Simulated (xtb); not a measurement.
Cl₂O₂W, triplet, at a GFN2-xTB geometry (such geometries of metal compounds can be far from the true shape) (the triplet is an excited state: this is d⁰ W(VI), whose ground state is a closed-shell singlet).

The xtb input:
```
$ xtb mol.xyz --gfn 2 --uhf 2 --json

# file mol.xyz
5

W      0.37433821    -0.07415431     0.12270466
O      1.49271735    -0.62827810    -1.01392940
O      0.74820365     0.18436419     1.74848290
Cl    -0.97950147     1.60541944    -0.73627097
Cl    -1.70452181    -1.07372945    -0.14352742
```

Task: What does this run give for the partial charges in atom order, total energy?

Result: 
The partial charges in atom order is W1 0.73, O2 -0.37, O3 -0.37, Cl4 0.01, Cl5 0.01 and the total energy is -19.6894 Eh.
